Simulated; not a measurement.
Valence configurations of At. All-electron calculation, non-relativistic Kohn-Sham, r2SCAN, spin-polarised, spherical densities, point nucleus; open shells are filled with parallel spins first (spin-orbit coupling, left out, can overturn this in heavy ions); meta-GGA in the generalised Kohn-Sham scheme; relativity is left out, which matters for an element this heavy. Program: a radial shooting solver on a logarithmic mesh with Libxc functionals. Energies are relative to [Hg] 6p5; eigenvalues in eV for spin up.

valence,E (eV),moment (Bohr magnetons),e(4f),e(5d),e(6p),e(6s)
[Hg] 6p5,0.000,1,-221.32,-45.745,-7.394,-15.909
[Xe] 4f14 5d10 6s1.5 6p5.5,4.224,1,-221.91,-46.314,-7.650,-16.291
[Xe] 4f14 5d9.5 6s2 6p5.5,19.877,1,-224.92,-48.487,-7.759,-16.584
[Xe] 4f14 5d9 6s2 6p6,40.514,1,-228.52,-51.202,-8.115,-17.239
[Xe] 4f13 5d10 6s2 6p6,224.73,1,-245.05,-53.040,-8.137,-17.311

NIST lists [Hg] 6p5 as the ground configuration; this level of theory agrees among the configurations tried. The energies are those of spherical high-spin densities, not of single terms. Relativity is left out, which favours d and f over s occupation in heavy atoms.

Time and hardware: 5 timed runs behind this took 0.17 to 0.19 s of wall time each (median 0.18 s), on one thread (processor not recorded).
